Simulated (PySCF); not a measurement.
A side-by-side comparison of computed properties.

First species: C7H14N2Si.
InChI=1S/C7H14N2Si/c1-3-4-7-5-8-6-9(7)10-2/h5-6H,3-4,10H2,1-2H3

Second species: C11H7F.
SMILES with atom numbers: `[CH:1]#[C:2][C@H:3]1[CH:4]=[CH:5][c:6]2[cH:7][cH:8][c:9]([F:10])[cH:11][c:12]21` (hydrogens: H13 on C1; H14 on C3; H15 on C4; H16 on C5; H17 on C7; H18 on C8; H19 on C11)

Levels: PBE0/pcSseg-1 for dipole moment, HOMO energy, LUMO energy and HOMO–LUMO gap; GFN2-xTB for rotational constant A and rotational constant C. Geometries: GFN2-xTB. Each structure is a single optimised conformer of the isolated species, non-relativistic unless stated. Electronic properties by PySCF.

The conformers computed, where there is a choice (atom-mapped SMILES and torsion angles):
- `[CH3:1][CH2:2][CH2:3][c:4]1[cH:5][n:6][cH:7][n:8]1[SiH2:9][CH3:10]`: C1–C2–C3–C4 179°, C2–C3–C4–C5 -88°, C7–N8–Si9–C10 -98°

```json
{"property": "dipole moment", "column X": "1.76 D", "column Y": "4.04 D"}
{"property": "HOMO energy", "column X": "-6.53 eV", "column Y": "-6.30 eV"}
{"property": "LUMO energy", "column X": "-0.99 eV", "column Y": "0.38 eV"}
{"property": "HOMO–LUMO gap", "column X": "5.54 eV", "column Y": "6.68 eV"}
{"property": "rotational constant A", "column X": "1.645 GHz", "column Y": "1.286 GHz"}
{"property": "rotational constant C", "column X": "0.550 GHz", "column Y": "0.601 GHz"}
```

(1) Which column belongs to which species?

(2) How does each property change from the first species to the second?

Results:

(1) Column X is the second species and column Y the first. The first has 24 atoms and 84 electrons, the second 19 and 82.

(2) dipole moment -2.28 D; HOMO energy -0.23 eV; LUMO energy -1.37 eV; HOMO–LUMO gap -1.14 eV; rotational constant A +0.359 GHz; rotational constant C -0.051 GHz.

On the first: The dipole matches unit charges of opposite sign 0.84 Å apart (1 e·Å = 4.8032 D). A dipole of 4.04 D is allowed in C1, and pure rotational transitions are dipole-allowed.

On the second: In atomic units the dipole is 0.69 e·bohr (1 au = 2.5417 D). A dipole of 1.76 D is allowed in C1, and pure rotational transitions are dipole-allowed.

Timing: of two timed runs behind this (PBE0/pcSseg-1 NMR shielding; inputs of 19 to 24 atoms), the shorter needed 51 s of wall time and the longer 61 s, on one thread of Arm Neoverse V1 (where recorded). Some hosts were shared with other jobs.
